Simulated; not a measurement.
All-electron atom: Md27+ in [Xe] 4f14 5d6. Method: Dirac Kohn-Sham, exchange-only PBE, spin-unpolarised, spherical densities, finite nucleus; open shells fill j = l - 1/2 first; Fermi nuclear charge, rms radius 5.89 fm (estimated from 0.836 A^(1/3) + 0.57 fm); computed with a radial shooting solver on a logarithmic mesh with Libxc functionals.

Unscreened Slater integrals over Kohn-Sham orbitals (eV). Large and small components are both included.

integral          value
F0(5d5/2,5d5/2)  37.210
F2(5d5/2,5d5/2)  19.730
F4(5d5/2,5d5/2)  13.658
F0(5d5/2,5d3/2)  37.694
F2(5d5/2,5d3/2)  19.951
G2(5d5/2,5d3/2)  19.854
G4(5d5/2,5d3/2)  13.748
F0(5d5/2,5p3/2)  38.453
F2(5d5/2,5p3/2)  20.391
G1(5d5/2,5p3/2)  25.817
G3(5d5/2,5p3/2)  16.488
F0(5d5/2,5p1/2)  40.197
G3(5d5/2,5p1/2)  15.107
F0(5d3/2,5d3/2)  38.209
F2(5d3/2,5d3/2)  20.234
F0(5d3/2,5p3/2)  39.008
F2(5d3/2,5p3/2)  20.750
G1(5d3/2,5p3/2)  26.332
G3(5d3/2,5p3/2)  16.851
F0(5d3/2,5p1/2)  40.876
G1(5d3/2,5p1/2)  25.228
F0(5p3/2,5p3/2)  39.890
F2(5p3/2,5p3/2)  21.449
F0(5p3/2,5p1/2)  41.924
G2(5p3/2,5p1/2)  20.623
F0(5p1/2,5p1/2)  44.537

Timing: the run behind this took 0.19 s of wall time on one thread (processor not recorded).
